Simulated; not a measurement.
Reaction (ligand exchange at the Sn–N bond): `CC(C)(C)[NH][Sn]([Cl])([Cl])[Cl]` + ethylmethylamine → `CC[N](C)[Sn]([Cl])([Cl])[Cl]` + tert-butylamine

Gas-phase electronic energies from the program, PBE0-D4/def2-TZVP geometries. CCSD(T)/CBS is the MP2 limit (def2-TZVPP, def2-QZVPP) plus CCSD(T) − MP2 in def2-TZVPP, frozen cores. DFT in def2-TZVPP. B3LYP here is the variant with VWN-RPA as its local correlation; programs differ in this. HSE06 is defined as in plane-wave codes. def2 core potentials past Kr. For Sn outer-core shells are correlated without core-valence functions, which leaves a few kJ/mol of doubt a bond. Each species was taken in one conformer, which may not be the lowest.

```tsv
level	ΔE (kcal/mol)	difference from CCSD(T)/CBS
BLYP-D4	1.3	0.2
r2SCAN-D4	1.3	0.2
B97M-V	1.6	0.5
HSE06-D4	1.6	0.5
BHLYP-D4	2.0	0.9
CAM-B3LYP-D4	1.9	0.8
B2PLYP	1.6	0.5
PBE	1.3	0.2
PBE0	1.6	0.5
B3LYP	1.9	0.8
HSE06	1.6	0.5
CAM-B3LYP	1.9	0.8
MP2/def2-SVP	1.5	0.4
SCS-MP2/def2-TZVPP	1.4	0.3
CCSD(T)/def2-TZVPP	1.3	0.2
HF/def2-QZVPP	3.0	1.9
CCSD(T)/CBS	1.1	0
```

Largest T1 diagnostic among the species: 0.011.

Leaving LDA and LC-ωPBE aside and taking each functional with its dispersion term where it has one, the values, not all of them listed here, spread over 0.9 kcal/mol, from revPBE-D4 to BHLYP-D4. In def2-TZVPP, CCSD(T) changes the Hartree–Fock value by −1.7 kcal/mol (the triples alone add −0.3 kcal/mol) and MP2 changes it by −2.1 kcal/mol.

CCSD(T)/CBS has its own doubt, a few kJ/mol and more with outer-core shells, so smaller differences from it don't rank the levels.

Wall-clock times of runs on species here (13 to 19 atoms): revPBE-D4/def2-TZVPP single point (4 runs), 1.7 to 4.8 s each on 4 to 6 threads, plus one NVIDIA H100 GPU for 2 of the runs; PBE0-D4/def2-TZVP vibrational analysis (3 runs), 2 to 5.1 min each on 4 to 5 threads, plus one NVIDIA H100 GPU for one of the runs. The processor was AMD EPYC 7R13 (where recorded). Some hosts and some GPUs were shared with other jobs. The program was a development build.
